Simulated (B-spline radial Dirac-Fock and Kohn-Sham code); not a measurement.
**Rf³⁺ 5f5/2: cross section and angular parameters**

System: the Rf³⁺ ion, [Rn] 5f14 7s1 (predicted ground configuration); threshold 56.79 eV (orbital energy of the model). Calculated with a radial atomic solver, using Dirac-Hartree-Slater photoionisation with a Latter tail; cross sections with all multipoles, angular parameters from the dipole term and its interference with E2.

Input of the calculation (task.json; shells as n, l, electrons):

```json
{"items": [{
  "Z": 104,
  "q": 3,
  "cfg": [[1, 0, 2], [2, 0, 2], [2, 1, 6], [3, 0, 2], [3, 1, 6], [3, 2, 10], [4, 0, 2], [4, 1, 6], [4, 2, 10], [4, 3, 14], [5, 0, 2], [5, 1, 6], [5, 2, 10], [5, 3, 14], [6, 0, 2], [6, 1, 6], [7, 0, 1]],
  "A": 267,
  "rrms": 5.9532,
  "do": "xps",
  "hv": [53.4, 61.6, 82.5, 91.3, 93.2, 98.3, 155.0, 200, 245.0, 300, 400, 509.0, 577.0, 600, 715.0, 727.0, 1190.0, 1486.9, 2060.0, 2300.0, 2700.0, 3500.0, 4000, 4510.0, 4930.0, 5190.0, 5414.7, 6460.0, 6540.0, 15000]
}]}
```

Command: `python xray2_run.py task.json out`

For linearly polarised light dσ/dΩ = σ/(4π) [1 + β P₂(cos θ) + (δ + γ cos²θ) sin θ cos φ], with θ from the polarisation vector and φ the angle between the beam and the projection of the electron momentum on the plane normal to the polarisation.

| hν (eV) | σ (kb) | β | γ | δ |
| --- | --- | --- | --- | --- |
| 82.5 | 8010 | 0.497 | -0.001 | 0.005 |
| 91.3 | 9650 | 0.383 | -0.004 | 0.006 |
| 93.2 | 9910 | 0.368 | -0.004 | 0.006 |
| 98.3 | 10400 | 0.340 | -0.005 | 0.006 |
| 155 | 5320 | 0.536 | -0.023 | 0.001 |
| 200 | 1210 | 0.985 | -0.096 | -0.004 |
| 245 | 195 | 1.688 | -0.428 | 0.026 |
| 300 | 47.4 | -0.492 | -0.869 | 0.256 |
| 400 | 158 | -0.377 | 0.030 | 0.058 |
| 509 | 216 | 0.120 | 0.067 | 0.015 |
| 577 | 220 | 0.298 | 0.054 | 0.005 |
| 600 | 218 | 0.347 | 0.049 | 0.002 |
| 715 | 195 | 0.537 | 0.020 | -0.002 |
| 727 | 192 | 0.553 | 0.017 | -0.002 |
| 1190 | 94.2 | 0.910 | -0.031 | 0.012 |
| 1486.9 | 59.9 | 1.013 | -0.009 | 0.026 |
| 2060 | 27.7 | 1.107 | 0.088 | 0.052 |
| 2300 | 20.9 | 1.125 | 0.140 | 0.062 |
| 2700 | 13.5 | 1.140 | 0.232 | 0.077 |
| 3500 | 6.38 | 1.140 | 0.419 | 0.107 |
| 4000 | 4.25 | 1.130 | 0.531 | 0.124 |
| 4510 | ? | ? | ? | ? |
| 4930 | 2.19 | 1.103 | 0.727 | 0.156 |
| 5190 | 1.85 | 1.094 | 0.779 | 0.164 |
| 5414.7 | 1.61 | 1.087 | 0.822 | 0.172 |
| 6460 | 0.887 | 1.050 | 1.012 | 0.205 |
| 6540 | 0.850 | 1.048 | 1.026 | 0.208 |
| 15000 | 0.0388 | 0.807 | 1.984 | 0.456 |

Q: Give the values at 4510 eV.

A: σ = 2.92 kb, β = 1.116, γ = 0.640, δ = 0.142.
